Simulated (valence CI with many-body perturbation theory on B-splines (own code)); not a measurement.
The numbers below are computed, except where a source is named.
# Lv¹¹⁰⁺: what the settings do

Level of theory: relativistic CI+MBPT: four valence electrons over a frozen Dirac-Fock core [He], radial functions for each j: 6 s, 6 p, 5 d, 3 f, 1 g, with the one-electron correlation potential Σ1 (screened to all orders), the two-electron term Σ2, the three-electron term Σ3, Breit, model QED; selected single and double excitations, second order for the rest, scaled by the run's own slope (own B-spline code, finite nucleus).

No measured spectrum was set against this ion. As an estimate, large intervals hold to a few tenths of a per cent, small ones and those within an open d or f shell to about a per cent. The start configuration was taken from a lighter ion of the sequence.

The reference run has the lowest level (2s^2 2p1/2^2) J=0 and an ionisation energy of 58244.4 eV. Its largest variational space holds 7313 state functions.

Levels are named by their leading jj configuration (3d3/2^4 stands for four electrons in 3d with j = 3/2), which in mixed levels can hold well under half, so a name can repeat and another be missing. Letters in brackets count levels of one name in rising energy.

Changed runs:
A. size limit of the variational space 10000 → 1500; hole-hole ladder in Σ2 on → off; second order for the rest on → off
B. logarithmic knot step 0.27 → 0.4
C. averaging of valence orbitals over low configurations on → off; box radius (bohr) 0.52584 → 2.31
D. correlating orbitals by l 3 3 3 2 1 → 0 0 0 0 0 (bad on purpose)

Excitation energies of the reference run in Ry, and shifts in cm⁻¹:

```csv
Level,Reference,A,B,C,D
(2s^2 2p1/2 2p3/2) J=1,1011.5,+2937,+8.3,+167,-43737
(2s^2 2p1/2 2p3/2) J=2,1012.0,+3440,+4.5,+128,-43630
(2s 2p1/2^2 2p3/2) J=2,1047.4,+2246,+38,+1098,-34941
(2s 2p1/2^2 2p3/2) J=1,1060.5,+3792,+40,+1113,-28073
(2s^2 2p3/2^2) J=2,2035.8,+2594,+1.5,+324,-66466
(2s^2 2p3/2^2) J=0,2045.2,+203,+0.4,+390,-63313
(2s 2p1/2 2p3/2^2) J=2 [a],2058.8,+1704,+16,+1190,-67733
(2s 2p1/2 2p3/2^2) J=3,2061.1,+1620,+23,+1181,-67678
(2s 2p1/2 2p3/2^2) J=0,2074.2,-462,+8.8,+1218,-58380
(2s 2p1/2 2p3/2^2) J=2 [b],2076.4,+2794,+20,+1184,-59466
(2s 2p1/2 2p3/2^2) J=1 [a],2076.8,+3575,+26,+1264,-60627
(2s 2p1/2 2p3/2^2) J=1 [b],2076.9,+3572,+26,+1263,-60754
Ionisation energy (eV),58244.4,-0.018,-0.0008,+0.022,-8.3
```

Time and hardware: 5 timed runs behind this needed 2.9 to 5.8 s of wall time each (median 5.3 s), on one thread of Arm Neoverse V1. The hosts were shared, so the times are rough.
